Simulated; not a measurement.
Values are calculated unless marked as measured or tabulated.
Correlation energies from several functionals, in hartree. Species: Hs+ [Rn] 5f14 6d5 7s2; K [Ar] 4s1; N4+ [He] 2s1; C4+ [He]. Code: a radial shooting solver on a logarithmic mesh with Libxc functionals. Model: non-relativistic Kohn-Sham, PBE, spin-polarised, spherical densities, point nucleus. Every spin shell is full or empty, so the densities are truly spherical. Functionals are evaluated on that one density, not self-consistently.

| functional | Hs+ | K | N4+ | C4+ |
|---|---|---|---|---|
| PW92 | -11.620 | -1.4889 | -0.21464 | -0.17277 |
| VWN5 | -11.665 | -1.4958 | -0.21566 | -0.17369 |
| PBEsol | -7.8106 | -0.84921 | -0.073787 | -0.060242 |
| P86 | -7.8576 | -0.83390 | -0.065780 | -0.058157 |
| TPSS | -7.0174 | -0.73380 | -0.055198 | -0.047842 |
| SCAN | -7.0931 | -0.72230 | -0.055993 | -0.042852 |
| r2SCAN | -7.0939 | -0.72931 | -0.056094 | -0.042852 |
| B95 | -8.7971 | -0.85480 | -0.077260 | -0.063895 |

Timing: 4 timed runs behind this took 0.07 to 0.34 s of wall time each, on one thread (processor not recorded).
